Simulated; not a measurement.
Reaction: TeCl2 (chloro tellurohypochlorite, SMILES Cl[Te]Cl) → TeCl2 (parent SMILES Cl[Te]Cl, triplet)
Each species at its own B3LYP-D3(BJ)/def2-TZVP minimum.

Total energies in hartree. UHF or UKS for unpaired electrons; spin-orbit terms are left out. Correlated methods leave the cores frozen (noble-gas shells, and filled d and f shells in the p block). Past Kr the def2 sets carry scalar-relativistic core potentials. Spin-orbit terms, left out, reach several kcal/mol for Br and I, and more for heavier atoms. The UHF reference of Cl2Te (parent SMILES Cl[Te]Cl, triplet) is spin-contaminated (<S^2> up to 0.05 over the pure value in the sets run). The spin of Cl2Te (parent SMILES Cl[Te]Cl, triplet) was assumed, and the state is the lowest solution found for it.

```tsv
species	HF/def2-TZVPP	CCSD(T)/def2-TZVPP	HF/def2-QZVPP	CCSD(T)/def2-QZVPP	CCSD(T)/def2-SVP	CCSDT(Q)/def2-SVP
1: TeCl2 (SMILES Cl[Te]Cl)	-1186.05567	-1186.62658	-1186.08575	-1186.71345	-1186.11776	-1186.11963
2: TeCl2 (parent SMILES [Te](Cl)Cl, triplet)	-1186.01289	-1186.56904	-1186.04288	-1186.65486	-1186.06365	-1186.06662
```

Question: Work out the adiabatic triplet-singlet gap (electronic) in kcal/mol: take Hartree-Fock from def2-QZVPP, extrapolate the CCSD(T) correlation energy as X^-3 (X = 3, 4), and add CCSDT(Q) - CCSD(T) in def2-SVP. 1 hartree = 627.51 kcal/mol.

Answer: 
Species 1: correlation (64·(-0.62770) - 27·(-0.57091))/37 = -0.66914; step -0.00187; E1 = -1186.08575 + (-0.66914) + (-0.00187) = -1186.75676
Species 2: correlation (64·(-0.61198) - 27·(-0.55615))/37 = -0.65272; step -0.00297; E2 = -1186.04288 + (-0.65272) + (-0.00297) = -1186.69857
-1·E1 +1·E2 = 0.05819 hartree = 36.5 kcal/mol.
